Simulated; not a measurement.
Species: Fl I. Configuration: [Rn] 5f14 6d10 7s2 7p2 (a chosen configuration; the ground configuration is not known).

Method: scalar-relativistic Kohn-Sham, LDA (Slater exchange, Perdew-Wang correlation), spin-polarised, spherical densities, point nucleus; open shells are filled with parallel spins first (spin-orbit coupling, left out, can overturn this in heavy ions); computed with a radial shooting solver on a logarithmic mesh with Libxc functionals.

Energy parts (eV):
| part | energy |
|---|---|
| total | -1344555.88 |
| kinetic | 1854466.22 |
| electron-nucleus | -3654258.84 |
| Hartree | 473896.44 |
| exchange-correlation | -18659.70 |

Orbitals (lengths in bohr, moments of r in powers of bohr; <r^-3> diverges for s and p1/2; r(90%) holds 90 % of the orbital's charge):
orbital  occ.  eigenvalue (eV)  r(90%)  <r^-3>      <r^2>
1s up       1        -203760.2  0.0180       -  0.0001293
1s down     1        -203760.2  0.0180       -  0.0001293
2s up       1        -41893.97  0.0627       -   0.001879
2s down     1        -41893.96  0.0627       -   0.001879
2p up       3        -30715.64  0.0669  127100   0.002036
2p down     3        -30715.63  0.0669  127100   0.002036
3s up       1        -11268.85   0.153       -    0.01234
3s down     1        -11268.85   0.153       -    0.01234
3p up       3        -8303.343   0.172   33740    0.01527
3p down     3        -8303.336   0.172   33740    0.01527
3d up       5        -6637.432   0.164    2865    0.01311
3d down     5        -6637.426   0.164    2865    0.01311
4s up       1        -3248.886   0.316       -    0.05518
4s down     1        -3248.878   0.316       -    0.05518
4p up       3        -2293.624   0.362    9872    0.07170
4p down     3        -2293.615   0.362    9872    0.07170
4d up       5        -1660.810   0.382   792.2    0.07742
4d down     5        -1660.801   0.382   792.2    0.07742
4f up       7        -1081.776   0.373   186.0    0.06962
4f down     7        -1081.768   0.373   186.0    0.06962
5s up       1        -861.0057   0.611       -     0.2111
5s down     1        -860.9915   0.611       -     0.2111
5p up       3        -541.6256   0.719    2874     0.2899
5p down     3        -541.6107   0.719    2874     0.2899
5d up       5        -309.4054   0.823   204.7     0.3705
5d down     5        -309.3866   0.823   204.7     0.3705
5f up       7         -98.2270    1.01   35.86     0.5247
5f down     7         -98.2022    1.01   35.87     0.5246
6s up       1        -165.2738    1.23       -     0.8557
6s down     1        -165.2374    1.23       -     0.8557
6p up       3         -77.5808    1.57   603.5      1.366
6p down     3         -77.5392    1.57   603.9      1.365
6d up       5         -17.2479    2.32   26.12      2.779
6d down     5         -17.0375    2.29   26.49      2.728
7s up       1         -16.2219    3.13       -      5.255
7s down     1         -15.6353    3.09       -      5.137
7p up       2          -3.7672    5.36   40.98      14.46
7p down     0          -2.8301    5.61   40.76      15.45

The highest occupied level is 7p up at -3.767 eV. Summed over all electrons, <r^2> = 92.52 bohr^2, which gives a Langevin (diamagnetic) susceptibility term of -73.3 x 10^-6 cm^3/mol. Spin moment in Bohr magnetons: 2. The density falls to 0.001 e/bohr^3 at r = 4.83 bohr.

Timing: the run behind this took 0.45 s on one thread (processor not recorded).
